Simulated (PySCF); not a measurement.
`BrC1=C(F)N=C[N-]1`, [C3HBrFN2]-, charge -1

Geometry (Å), atoms numbered from 1 in this order:
```xyz
8

F     1.4483    1.7605   -0.0309
C     0.5170    0.7954    0.1926
N    -0.8010    1.0442    0.1355
C    -1.3356   -0.1505    0.4116
N    -0.4795   -1.1392    0.6401
C     0.7187   -0.5274    0.4984
Br    2.3421   -1.4740    0.7171
H    -2.4010   -0.2995    0.4459
```

Total charge -1.

Method: quadratic response CAM-B3LYP/aug-cc-pVDZ first hyperpolarisability, Taylor convention, gas phase (PySCF). Geometry: GFN2-xTB.

The calculation is non-relativistic, which matters for the atoms heavier than Zn. For a gas-phase anion, states above the detachment energy (about 2.6 eV, taken as minus the energy of the highest occupied orbital) lie in the continuum and depend on the basis.

**Question.** Give the tensor of the second harmonic β(−2ω;ω,ω) at 1907 nm in the axes of these coordinates.

**Answer.** In au, Taylor convention; rows are the first index (the induced dipole):
```csv
,xx,yy,zz,xy,xz,yz
x,+103.8,+9.9,+68.0,+106.0,-24.6,+14.2
y,+105.6,+88.3,+53.2,+9.9,+14.5,+6.7
z,-24.5,+7.1,-39.9,+14.5,+69.5,+54.7
```
Norm of βᵢ = ⅓ Σⱼ (βᵢⱼⱼ + βⱼᵢⱼ + βⱼⱼᵢ): 313.7 au, hyper-Rayleigh value 123.0 au.

Time and hardware: the PySCF run behind this (8 atoms in its input) took 26 s of wall time on one thread of Arm Neoverse V1, with a peak memory of 0.74 GiB. The host was shared with other jobs.
